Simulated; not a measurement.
Ligand exchange: C2H5Cl + GeH3(SH) → C2H6S + GeH3Cl

Species: C2H5Cl (chloroethane) `CCCl`, singlet; GeH3(SH), singlet; C2H6S `CCS`, singlet; GeH3Cl `[Cl][GeH3]`, singlet. The partners trade Cl for SH: C–Cl and Ge–SH bonds give way to C–SH and Ge–Cl.

Shapes, held fixed at every level: PBE0-D4/def2-TZVP. Flexible molecules stand in one conformer, not always the lowest. Programs: an electronic-structure code. The zero-point and thermal change to 298 K, harmonic and unscaled (PBE0-D4/def2-TZVP), is +0.6 kJ/mol.

Question: Estimate ΔH(298 K) of this reaction.

Answer: The highest level, CCSD(T)/def2-TZVPP, gives ΔH(298 K) = -33.3 kJ/mol; the levels span -40.7 to -29.2. The column of differences is taken from that level and isn't an error. No measured value is set beside it here. Relativity is left out for Ge unless named. Correlated rows may include outer-core shells of Ge, which these sets cover unevenly. Core time is wall time times threads, on shared x86 and Arm servers, and rough.

| level | kind | ΔH(298 K) (kJ/mol) | less CCSD(T)/def2-TZVPP | core time (sum over the molecules) |
| --- | --- | --- | --- | --- |
| HF/def2-SVP | Hartree–Fock | -40.7 | -7.4 | – |
| SPW92/def2-TZVPP | LDA | -29.2 | +4.1 | 8.3 s |
| r2SCAN-D4/def2-TZVPP | meta-GGA | -32.3 | +1.0 | 22 s |
| B3LYP-D4/def2-TZVPP | global hybrid | -33.1 | +0.2 | 19 s |
| BHLYP-D4/def2-TZVPP | global hybrid | -35.8 | -2.5 | 15 s |
| PBE0-D4/def2-TZVPP | global hybrid | -32.1 | +1.2 | 14 s |
| wB97X-V/def2-TZVPP | range-separated hybrid | -34.8 | -1.5 | 35 s |
| CCSD(T)/def2-TZVPP | coupled cluster or CI | -33.3 | 0.0 | 1.9 min |

Time and hardware: 36 timed runs behind this (inputs of 5 to 9 atoms) needed 0.55 to 66 s of wall time each (median 2.1 s), on 2 to 4 threads of Arm Neoverse V1 or Intel Xeon Platinum 8259CL (where recorded). For example: CCSD(T)/def2-SVP single point (4 runs), 0.7 to 1.2 s each; PBE0-D4/def2-TZVP vibrational analysis (4 runs), 14 to 66 s each. Each time covers all that its run computed. Some hosts were shared with other jobs. The program was a development build.
